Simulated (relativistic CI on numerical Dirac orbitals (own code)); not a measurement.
Radial parameters of Db⁵⁺

Calculated at this level of theory: Dirac-Coulomb-Breit CI, separate exchange-only KLI orbitals for each configuration, QED by a radiative potential, valence Slater integrals scaled by 0.85, P86 correlation energy added to each configuration (own radial code, finite nucleus).

Slater integrals F^k, G^k are unscaled and averaged over j, outside the closed core [Xe] 4f14 5d10; ζ comes from projecting the Hamiltonian with its Breit term on Σ l·s of the shell.

- 5f¹⁴6s²6p⁵6d: ζ(6p) = 134740, F^2(6p,6d) = 59712, G^1(6p,6d) = 65185, G^3(6p,6d) = 41528, ζ(6d) = 5621.5 cm⁻¹; <r>(6p) = 1.345, <r^2>(6p) = 2.033, <r>(6d) = 1.85, <r^2>(6d) = 3.844 (bohr units).
- 5f¹³6s²6p⁶6d: ζ(5f) = 7481.7, F^2(5f,6d) = 42782, F^4(5f,6d) = 22187, G^1(5f,6d) = 17801, G^3(5f,6d) = 15176, G^5(5f,6d) = 12004, ζ(6d) = 5703.4 cm⁻¹; <r>(5f) = 0.8755, <r^2>(5f) = 0.9023, <r>(6d) = 1.827, <r^2>(6d) = 3.751 (bohr units).
- 5f¹³6s²6p⁶7s: ζ(5f) = 7478.3, G^3(5f,7s) = 6122.5 cm⁻¹; <r>(5f) = 0.8734, <r^2>(5f) = 0.8972, <r>(7s) = 2.387, <r^2>(7s) = 6.299 (bohr units).

In this model ζ of a weakly bound d, f or g electron outside closed shells comes out too small, for d by up to a factor of two or three and at times with the wrong sign; that of an outer p electron is too small as well.

Averages of the first 10 configurations, taken without configuration mixing, which lowers the lowest level and can move excited configurations by several eV; other configurations of the list can lie among them:

| Configuration | Parity | States | Average energy above the lowest level (eV) |
| --- | --- | --- | --- |
| 5f¹⁴6s²6p⁶ | even | 1 | 0.1 |
| 5f¹⁴6s²6p⁵6d | odd | 60 | 43.2 |
| 5f¹³6s²6p⁶6d | odd | 140 | 27.8 |
| 5f¹³6s²6p⁶7s | odd | 28 | 31.9 |
| 5f¹³6s²6p⁶5g | odd | 252 | 65.9 |
| 5f¹⁴6s²6p⁵6f | even | 84 | 70.0 |
| 5f¹³6s²6p⁶7p | even | 84 | 43.5 |
| 5f¹⁴6s²6p⁵7s | odd | 12 | 46.7 |
| 5f¹³6s²6p⁶8s | odd | 28 | 55.9 |
| 5f¹³6s²6p⁶7d | odd | 140 | 55.8 |

Time and hardware: the calculation behind this took 2.2 s of wall time on one thread of Intel Xeon Platinum 8375C (Ice Lake). The host was shared with other jobs, which can slow a run.
